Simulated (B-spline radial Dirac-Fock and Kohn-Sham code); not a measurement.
Photoemission from Mc at 7200 eV, detector at θ = 60°, φ = 180°

System: atomic moscovium, configuration [Rn] 5f14 6d10 7s2 7p3 (predicted ground configuration). These are calculated numbers from a B-spline atomic structure program; the model is Dirac-Hartree-Slater photoionisation with a Latter tail; cross sections with all multipoles, angular parameters from the dipole term and its interference with E2. Thresholds are orbital energies of the model. For linearly polarised light dσ/dΩ = σ/(4π) [1 + β P₂(cos θ) + (δ + γ cos²θ) sin θ cos φ], with θ from the polarisation vector and φ the angle between the beam and the projection of the electron momentum on the plane normal to the polarisation. The dipole factor is 1 + βP₂ and the non-dipole term is the rest of the bracket. Open shells are filled statistically over j.

Input of the calculation (task.json; shells as n, l, electrons):

```json
{"items": [{
  "Z": 115,
  "q": 0,
  "cfg": [[1, 0, 2], [2, 0, 2], [2, 1, 6], [3, 0, 2], [3, 1, 6], [3, 2, 10], [4, 0, 2], [4, 1, 6], [4, 2, 10], [4, 3, 14], [5, 0, 2], [5, 1, 6], [5, 2, 10], [5, 3, 14], [6, 0, 2], [6, 1, 6], [6, 2, 10], [7, 0, 2], [7, 1, 3]],
  "A": 290,
  "rrms": 6.1036,
  "do": "xps",
  "hv": [56.0, 100, 107.0, 110.0, 114.0, 142.0, 150, 184.0, 222.0, 300, 389.0, 572.0, 639.0, 683.0, 883.0, 1360.0, 1486.9, 1750.0, 1990.0, 3670.0, 5340.0, 5414.7, 7200.0, 8047.8, 9251.7, 9270.0, 10600.0, 11200.0, 12000, 12400.0]
}]}
```

Command: `python xray2_run.py task.json out`

```csv
subshell,threshold (eV),σ (kb),β,γ,δ,dipole factor,non-dipole term,dσ/dΩ (kb/sr)
3d3/2,7171.8,82.7,1.02,0.00,0.002,0.872,-0.002,5.72
3d5/2,6658.8,105,0.66,-0.44,-0.101,0.918,+0.182,9.17
4s,3365.6,3.33,0.91,1.40,-0.001,0.886,-0.303,0.154
4p1/2,3121.7,3.58,1.43,0.93,-0.062,0.821,-0.147,0.192
4p3/2,2224.9,13.8,1.35,0.06,-0.007,0.832,-0.008,0.904
4d3/2,1834.8,15.6,1.24,0.01,0.065,0.845,-0.058,0.978
4d5/2,1693.8,20.4,1.39,0.19,0.049,0.826,-0.083,1.21
4f5/2,1181.7,8.66,1.09,0.91,0.207,0.864,-0.376,0.336
4f7/2,1139.6,10.3,1.04,0.97,0.210,0.870,-0.392,0.391
5s,908.3,1.17,1.05,1.07,-0.011,0.869,-0.223,0.0601
5p1/2,795.6,1.28,1.62,0.45,-0.056,0.798,-0.048,0.0761
5p3/2,532.3,4.09,1.46,0.00,-0.003,0.817,+0.003,0.267
5d3/2,364.8,3.92,1.35,0.13,0.069,0.831,-0.087,0.232
5d5/2,328.0,5.04,1.44,0.33,0.049,0.820,-0.114,0.283
5f5/2,127.5,1.76,1.10,0.97,0.196,0.863,-0.381,0.0675
5f7/2,119.1,2.07,1.04,1.04,0.199,0.870,-0.397,0.0780
6s,183.9,0.320,1.09,0.99,-0.013,0.864,-0.203,0.0168
6p1/2,140.8,0.323,1.65,0.36,-0.052,0.793,-0.032,0.0196
6p3/2,80.82,0.880,1.49,-0.01,-0.002,0.814,+0.003,0.0572
6d3/2,29.34,0.587,1.37,0.15,0.069,0.828,-0.093,0.0343
6d5/2,23.94,0.709,1.44,0.36,0.049,0.820,-0.120,0.0395
7s,21.17,0.0519,1.09,0.97,-0.013,0.863,-0.199,0.00274
7p1/2,10.99,0.0195,1.66,0.34,-0.052,0.793,-0.030,0.00118
7p3/2,5.09,0.0320,1.49,-0.01,-0.002,0.813,+0.003,0.00208
```
